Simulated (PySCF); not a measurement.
Highest orbital energy against ionisation energy along the 6p block

Calculated with PySCF 2.14, no spin-orbit coupling. Each cell gives −ε(HOMO) / ΔSCF in eV; NIST values include spin-orbit coupling, (s) semi-empirical, (t) theoretical.

```csv
species,UHF,LDA,PBE,PBE0,r2SCAN,NIST (lowest levels)
"Tl (x2c-QZVPPall, spin-free X2C)",5.232 / 4.997,2.753 / 5.570,2.682 / 5.413,3.425 / 5.428,2.897 / 5.491,6.108
"Pb (x2c-QZVPPall, spin-free X2C)",6.957 / 6.576,4.016 / 7.175,3.928 / 6.988,4.806 / 7.026,4.204 / 7.105,7.417
"Bi (x2c-QZVPPall, spin-free X2C)",8.696 / 8.217,5.295 / 8.767,5.201 / 8.574,6.213 / 8.647,5.563 / 8.767,7.286
"Po (x2c-QZVPPall, spin-free X2C)",7.980 / 7.278,5.173 / 8.630,4.998 / 8.320,5.951 / 8.300,5.196 / 8.267,8.418
"At (x2c-QZVPPall, spin-free X2C)",9.784 / 8.981,6.536 / 10.273,6.354 / 9.955,7.430 / 9.967,6.602 / 9.927,9.318
"Rn (x2c-QZVPPall, spin-free X2C)",11.639 / 10.753,7.921 / 11.925,7.742 / 11.610,8.947 / 11.666,8.073 / 11.660,10.748
```

Q: How far is −ε(HOMO) from ΔSCF on average for each method, and why?

A: UHF 0.58 eV; LDA -3.44 eV; PBE -3.33 eV; PBE0 -2.38 eV; r2SCAN -3.11 eV. Hartree-Fock orbital energies lack relaxation and so exceed the ΔSCF value; semilocal functionals have convex E(N) from self-interaction, so their HOMO lies far too high; exact exchange moves hybrids part of the way back.
